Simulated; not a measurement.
The numbers below are computed, except where a source is named.
Task: Species: At-. Configuration: [Rn]. Code: a radial shooting solver on a logarithmic mesh with Libxc functionals. Model: scalar-relativistic Kohn-Sham, r2SCAN, spin-polarised, spherical densities, finite nucleus; meta-GGA in the generalised Kohn-Sham scheme; Fermi nuclear charge, rms radius 5.5391 fm; Watson sphere of charge +1 and radius 4.82 bohr. Some entries of the table are withheld. Estimate them.

| orbital | occ. | eigenvalue (hartree) | <r> (bohr) | <1/r> (bohr^-1) |
|---|---|---|---|---|
| 1s | 2 | -3526.818 | 0.01529 | 107.2 |
| 2s | 2 | -640.5077 | 0.06430 | 25.23 |
| 2p | 6 | -544.8038 | 0.05883 | 21.86 |
| 3s | 2 | -156.6834 | 0.1658 | 9.353 |
| 3p | 6 | -129.4205 | 0.1684 | 8.381 |
| 3d | 10 | -102.7866 | 0.1529 | 7.832 |
| 4s | 2 | -37.11753 | 0.3632 | 4.038 |
| 4p | 6 | -28.15284 | 0.3880 | 3.615 |
| 4d | 10 | -18.10740 | 0.4062 | 3.256 |
| 4f | 14 | -7.13821 | 0.4179 | (1) |
| 5s | 2 | -6.88903 | (2) | 1.733 |
| 5p | 6 | -4.30817 | 0.8962 | 1.494 |
| 5d | 10 | -1.40686 | (3) | 1.170 |
| 6s | 2 | (4) | 2.000 | 0.6484 |
| 6p | 6 | -0.20286 | 2.798 | 0.4586 |

Result: 
(1) 4f <1/r> (bohr^-1): 2.881
(2) 5s <r> (bohr): 0.7911
(3) 5d <r> (bohr): 1.123
(4) 6s eigenvalue (hartree): -0.65872

The calculation behind this needed 0.25 s of wall time on one thread (processor not recorded).
